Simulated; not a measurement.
```yaml
crystal:
  periodic: [false, false, false]
  atoms:
    - {symbol: Ru, position_ang: [-0.006754, 0.827732, 1.443666]}
    - {symbol: C, position_ang: [-1.822247, 1.396213, 1.057601]}
    - {symbol: O, position_ang: [-2.898780, 1.811891, 0.966161]}
    - {symbol: C, position_ang: [-0.539730, 0.198391, 3.156326]}
    - {symbol: O, position_ang: [-0.858785, -0.162422, 4.209999]}
    - {symbol: C, position_ang: [0.515379, 2.626276, 1.769122]}
    - {symbol: O, position_ang: [0.828015, 3.719322, 1.992087]}
    - {symbol: C, position_ang: [1.809202, 0.216428, 1.755141]}
    - {symbol: O, position_ang: [2.884441, -0.067063, 2.076948]}
    - {symbol: Ru, position_ang: [0.512255, 0.757008, -1.390582]}
    - {symbol: C, position_ang: [1.131117, 2.542373, -1.597502]}
    - {symbol: O, position_ang: [1.511439, 3.626206, -1.748727]}
    - {symbol: C, position_ang: [0.617408, 0.039418, -3.147661]}
    - {symbol: O, position_ang: [0.690812, -0.375688, -4.226783]}
    - {symbol: C, position_ang: [-1.316821, 1.326994, -1.703662]}
    - {symbol: O, position_ang: [-2.351840, 1.736764, -2.021293]}
    - {symbol: C, position_ang: [2.314877, 0.148204, -1.005622]}
    - {symbol: O, position_ang: [3.431755, -0.140730, -0.909853]}
    - {symbol: Ru, position_ang: [-0.505751, -1.584545, -0.052769]}
    - {symbol: C, position_ang: [-1.132678, -2.666792, 1.378683]}
    - {symbol: O, position_ang: [-1.518113, -3.345743, 2.234647]}
    - {symbol: C, position_ang: [1.323031, -2.133318, 0.297465]}
    - {symbol: O, position_ang: [2.358706, -2.609236, 0.499823]}
    - {symbol: C, position_ang: [-0.591458, -2.740191, -1.559567]}
    - {symbol: O, position_ang: [-0.652279, -3.463102, -2.462840]}
    - {symbol: C, position_ang: [-2.308500, -0.953752, -0.400059]}
    - {symbol: O, position_ang: [-3.424691, -0.730638, -0.610769]}
basis:
  gaussian: {orbitals: STO-3G, final_grid: {core_spheres: 5, valence_spheres: 4, degree: 11}}
total_charge: -1
magnetization: {spin_polarized: false, initial_magnetization: 1}
hamiltonian: {xc: {name: SVWN5}}
scf: {omitted_lower_state_checks: [starts]}
output: {forces: true}
```

```sh
$ dft run in.yaml --threads 2 --pin off --events-out ev --progress --plain --max-ram 32768MiB --backend cuda --devices 0, --max-vram 18GiB
```

It prints (some lines left out):

```
Functional definition: SVWN5
2758 factors; integrals over basis functions are off by at most 3.7e-4 eV
mean field evaluation 1: about -394999.5233 eV, gradient 6.0e1 eV
mean field evaluation 2: about -394999.0645 eV, gradient 6.0e1 eV
mean field evaluation 4: about -395000.2304 eV, gradient 4.7e1 eV
mean field evaluation 8: about -395006.2514 eV, gradient 1.5e1 eV
mean field evaluation 16: about -395006.7278 eV, gradient 5.1e-2 eV
mean field -395006.72776094 eV, -14516.2295000379 hartree, gradient 1.9e-5 eV, S^2 0.750000; 0 other end points of the search recorded, 0 dependent functions left out
reference -395006.72778541 eV, -14516.2295009373 hartree; 151, 150 occupied and 50, 51 virtual orbitals, 2758 factors
Total energy: -395006.72778541 eV, -14516.2295009373 hartree
Atom 0 at    -0.006754     0.827732     1.443666 Å, force    -0.023759     2.933489     5.116855 eV/Å
Atom 1 at    -1.822247     1.396213     1.057601 Å, force     9.610747    -3.570571     1.061240 eV/Å
Atom 2 at    -2.898780     1.811891     0.966161 Å, force    -6.669778     2.567391    -0.579944 eV/Å
Atom 3 at    -0.539730     0.198391     3.156326 Å, force     2.998453     2.661758   -11.141638 eV/Å
Atom 4 at    -0.858785    -0.162422     4.209999 Å, force    -2.012292    -1.980845     7.154106 eV/Å
Atom 5 at     0.515379     2.626276     1.769122 Å, force    -2.928311   -10.972879    -3.351337 eV/Å
Atom 6 at     0.828015     3.719322     1.992087 Å, force     1.970943     7.182622     1.918494 eV/Å
Atom 7 at     1.809202     0.216428     1.755141 Å, force    -9.600317     2.672176    -2.626035 eV/Å
Atom 8 at     2.884441    -0.067063     2.076948 Å, force     6.661142    -1.764845     1.978044 eV/Å
Atom 9 at     0.512255     0.757008    -1.390582 Å, force     1.794838     2.638539    -4.893906 eV/Å
Atom 10 at     1.131117     2.542373    -1.597502 Å, force    -3.844820   -10.494775     2.322912 eV/Å
Atom 11 at     1.511439     3.626206    -1.748727 Å, force     2.390561     6.652927    -1.236398 eV/Å
Atom 12 at     0.617408     0.039418    -3.147661 Å, force    -0.966022     3.528122    10.947480 eV/Å
Atom 13 at     0.690812    -0.375688    -4.226783 Å, force     0.533320    -2.463657    -6.898233 eV/Å
Atom 14 at    -1.316821     1.326994    -1.703662 Å, force     9.325462    -3.520094     2.658436 eV/Å
Atom 15 at    -2.351840     1.736764    -2.021293 Å, force    -6.393235     2.521228    -1.993277 eV/Å
Atom 16 at     2.314877     0.148204    -1.005622 Å, force    -9.897081     2.720853    -1.036670 eV/Å
Atom 17 at     3.431755    -0.140730    -0.909853 Å, force     6.902642    -1.795428     0.563614 eV/Å
Atom 18 at    -0.505751    -1.584545    -0.052769 Å, force    -1.770165    -5.563400    -0.207370 eV/Å
Atom 19 at    -1.132678    -2.666792     1.378683 Å, force     3.890427     7.315335    -7.852892 eV/Å
Atom 20 at    -1.518113    -3.345743     2.234647 Å, force    -2.423442    -4.432490     5.097356 eV/Å
Atom 21 at     1.323031    -2.133318     0.297465 Å, force    -9.331308     4.024351    -1.779279 eV/Å
Atom 22 at     2.358706    -2.609236     0.499823 Å, force     6.397477    -2.959748     1.227253 eV/Å
Atom 23 at    -0.591458    -2.740191    -1.559567 Å, force     0.841851     7.679998     8.575714 eV/Å
Atom 24 at    -0.652279    -3.463102    -2.462840 Å, force    -0.449781    -4.718898    -5.610117 eV/Å
Atom 25 at    -2.308500    -0.953752    -0.400059 Å, force     9.891739    -2.219177     1.912347 eV/Å
Atom 26 at    -3.424691    -0.730638    -0.610769 Å, force    -6.899291     1.358020    -1.326754 eV/Å
Dipole moment:     0.000029    -0.002272    -0.004032 e Å
Checks for a lower state left out: starts
```

Run time 8 s (2 threads of AMD EPYC 7R13 on a shared host and a share (18 GiB) of an NVIDIA H100 80GB HBM3), peak host memory 0.9 GiB.

The highest occupied level of an anion often lies above zero with these methods, and sets without diffuse functions describe the outer electron poorly.

With spin_polarized false and unpaired electrons the run is restricted open-shell.

The dipole of an ion depends on the origin.
